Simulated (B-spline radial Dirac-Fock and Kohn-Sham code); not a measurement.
## X-ray scattering factor of Sn⁺

System: tin as Sn⁺, configuration 1s2 2s2 2p6 3s2 3p6 3d10 4s2 4p6 4d10 5s2 5p1, inside a Watson sphere of charge -1 and radius 2 Å (a model of the Madelung potential; inside it an electron's potential energy is raised by 7.2 eV).

Model: relativistic Hartree-Fock (Dirac-Fock) wave functions, averaged over the configuration. Program: a radial finite-basis atomic code. f₀ is the Fourier transform of the spherical electron density, S the Waller-Hartree incoherent function, and s = sin θ/λ.

```csv
s (Å⁻¹),f₀,S
0,49.000,0.000
0.05,48.162,1.047
0.1,46.021,3.313
0.15,43.266,5.651
0.2,40.365,7.735
0.25,37.528,9.632
0.3,34.833,11.421
0.35,32.318,13.117
0.4,30.011,14.719
0.45,27.931,16.237
0.5,26.087,17.687
0.6,23.073,20.423
0.7,20.811,22.919
0.8,19.073,25.107
0.9,17.647,26.966
1,16.386,28.535
1.1,15.203,29.880
1.2,14.063,31.063
1.4,11.913,33.109
1.6,10.032,34.858
1.8,8.514,36.376
2,7.366,37.696
2.5,5.702,40.298
3,4.854,42.180
3.5,4.192,43.586
4,3.565,44.654
5,2.509,46.069
6,1.834,46.879
```

f₀ starts at the number of electrons, 49, and has fallen to half at s ≈ 0.55 Å⁻¹. The sum of ⟨r²⟩ over the electrons is 47.61 bohr².

Values without a named source are computed, but for edge energies of neutral atoms, which are taken from tables.
